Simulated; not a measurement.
Results of a calculation; reference values are marked as such.
Ca III, configuration [Ne] 3s2 3p5 3d1 (not the ground configuration).

Level of theory: scalar-relativistic Kohn-Sham, PBEsol, spin-polarised, spherical densities, finite nucleus; open shells are filled with parallel spins first; Fermi nuclear charge, rms radius 3.4776 fm (a radial shooting solver on a logarithmic mesh with Libxc functionals).

Energy parts (hartree):
| part | energy |
|---|---|
| total | -677.83911 |
| kinetic | 682.38304 |
| electron-nucleus | -1599.38902 |
| Hartree | 273.82831 |
| exchange-correlation | -34.66144 |

Orbitals (lengths in bohr, moments of r in powers of bohr; r(max) is where P^2 peaks):
orbital	occ.	eigenvalue (hartree)	r(max)	<r>	<1/r>
1s up	1	-145.6967	0.05033	0.07691	19.72
1s down	1	-145.6860	0.05032	0.07691	19.72
2s up	1	-15.89800	0.3001	0.3646	4.045
2s down	1	-15.87982	0.3001	0.3643	4.047
2p up	3	-12.99226	0.2464	0.3277	3.951
2p down	3	-12.97201	0.2465	0.3275	3.952
3s up	1	-2.38703	0.9891	1.144	1.223
3s down	1	-2.30531	0.9894	1.146	1.220
3p up	3	-1.67977	1.039	1.242	1.099
3p down	2	-1.60031	1.040	1.248	1.095
3d up	1	-0.66358	1.174	1.639	0.7921
3d down	0	-0.59559	1.187	1.693	0.7744
4s up	0	-0.56469	2.838	3.177	0.4178
4p up	0	-0.42084	3.334	3.728	0.3538

The highest occupied level is 3d up at -18.057 eV. The spin density at the nucleus is -0.2857 e/bohr^3 (1s -0.2574, 2s -0.1638, 3s 0.1354). Summed over all electrons, <r^2> = 16.60 bohr^2, which gives a Langevin (diamagnetic) susceptibility term of -13.1 x 10^-6 cm^3/mol. The electron density at the nucleus is 6174 e/bohr^3 (large components only). Spin moment in Bohr magnetons: 2. The density falls to 0.001 e/bohr^3 at r = 3.18 bohr.

Timing: the calculation behind this needed 0.17 s (wall time) on one thread (processor not recorded).
